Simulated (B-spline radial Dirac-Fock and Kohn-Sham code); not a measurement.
These are calculated numbers from a B-spline atomic structure program; the model is multi-electron Dirac-Fock with separately optimised hole states, Breit and Lamb-shift corrections added in first order. Free neutral atoms.

Question: Order these X-ray lines by photon energy, lowest first.
A. Np Lα2
B. Cm Lβ2
C. Es Lγ5
D. Cm Lβ7
E. Bi Lγ4
F. Nb Kα2

Answer: A (13757.4 eV), E (16298.1 eV), F (16519.5 eV), B (18098.9 eV), D (18580.2 eV), C (23975.7 eV).
